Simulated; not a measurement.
Removal energies from the francium ion Fr10+, [Xe] 4f14 5d9, by Delta-SCF beside the eigenvalue of the level emptied. Calculated with a radial shooting solver on a logarithmic mesh with Libxc functionals: non-relativistic Kohn-Sham, PBE, spin-polarised, spherical densities, point nucleus. Open shells are filled with parallel spins first.

[
 {"removed from": "5d", "final configuration": "[Xe] 4f14 5d8", "Delta-SCF (eV)": "205.67", "-eigenvalue (eV)": "194.85"},
 {"removed from": "5p", "final configuration": "[Kr] 4d10 4f14 5s2 5p5 5d9", "Delta-SCF (eV)": "280.06", "-eigenvalue (eV)": "268.25"},
 {"removed from": "5s", "final configuration": "[Kr] 4d10 4f14 5s1 5p6 5d9", "Delta-SCF (eV)": "323.04", "-eigenvalue (eV)": "310.83"},
 {"removed from": "4f", "final configuration": "[Xe] 4f13 5d9", "Delta-SCF (eV)": "432.79", "-eigenvalue (eV)": "411.46"}
]

Cost: 5 timed runs behind this needed 0.17 to 0.2 s of wall time each (median 0.18 s), on one thread (processor not recorded).
